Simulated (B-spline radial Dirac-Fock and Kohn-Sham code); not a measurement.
Model: Dirac-Fock energy differences between relaxed states, corrected for Breit and QED terms. Program: an atomic code on a B-spline grid. No correlation.

**Question.** An atom or ion in its tabulated ground configuration has these computed binding energies (the last is its least bound level). Which is it?

```
level  binding energy (eV)
   L1              29681.4
   L3              22300.8
   M3               6163.4
   N4               1592.0
   O2                829.6
   O5                556.3
 O6,7                398.7
```

**Answer.** No¹⁹⁺: Z = 102 with 83 electrons, [Xe] 4f14 5d10 5f3 6s2.

**Question.** An atom or ion in its tabulated ground configuration has these computed binding energies (the last is its least bound level). Which is it?

```
level  binding energy (eV)
   2s              12304.5
2p1/2              11846.8
2p3/2              10986.1
   3s               4644.6
3p1/2               4455.3
3p3/2               4244.1
   3d               3976.8
```

**Answer.** Ho⁴⁷⁺: Z = 67 with 20 electrons, [Ar] 3d2.
